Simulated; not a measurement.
All-electron atom: Ra2+ in [Rn] (the NIST ground configuration).

Method: scalar-relativistic Kohn-Sham, XLYP, spin-polarised, spherical densities, finite nucleus; Fermi nuclear charge, rms radius 5.7211 fm; computed with a radial shooting solver on a logarithmic mesh with Libxc functionals.

Energy parts (hartree):
part                       energy
total                 -24964.7879
kinetic                28831.2750
electron-nucleus      -62719.3811
Hartree                 9361.5205
exchange-correlation    -438.2024

Orbitals (lengths in bohr, moments of r in powers of bohr; r(max) is where P^2 peaks; r(90%) holds 90 % of the orbital's charge):
orbital  occ.  eigenvalue (hartree)    r(max)  r(90%)       <r^4>      <r^2>
1s          2             -3827.350  0.008785  0.0268   2.474e-07  0.0002963
2s          2             -703.8431   0.05166  0.0954  0.00003461   0.004452
2p          6             -593.4609   0.04363  0.0922  0.00003023   0.003895
3s          2             -174.9337    0.1459   0.232    0.001227    0.02853
3p          6             -143.9073    0.1476   0.241    0.001420    0.03012
3d         10             -115.0471    0.1204   0.226    0.001092    0.02501
4s          2             -43.24655    0.3259   0.492     0.02552     0.1334
4p          6             -33.08977    0.3463   0.533     0.03485     0.1543
4d         10             -22.21654    0.3502   0.569     0.04481     0.1700
4f         14             -10.46411    0.3079   0.605     0.05760     0.1772
5s          2              -9.34987    0.6886    1.03      0.5051     0.5983
5p          6              -6.31440    0.7650    1.18      0.8441     0.7650
5d         10              -2.99066    0.8811    1.46       1.973      1.129
5f          0              -0.30051     1.443    4.22       136.6      7.531
6s          2              -1.72851     1.515    2.38       14.00      3.111
6p          6              -1.04636     1.826    2.99       34.59      4.806
7s          0              -0.47434     3.661    5.53       412.7      17.19

The highest occupied level is 6p at -28.473 eV. The electron density at the nucleus is 4.851e+06 e/bohr^3 (large components only).

The calculation behind this took 0.37 s on one thread (processor not recorded).
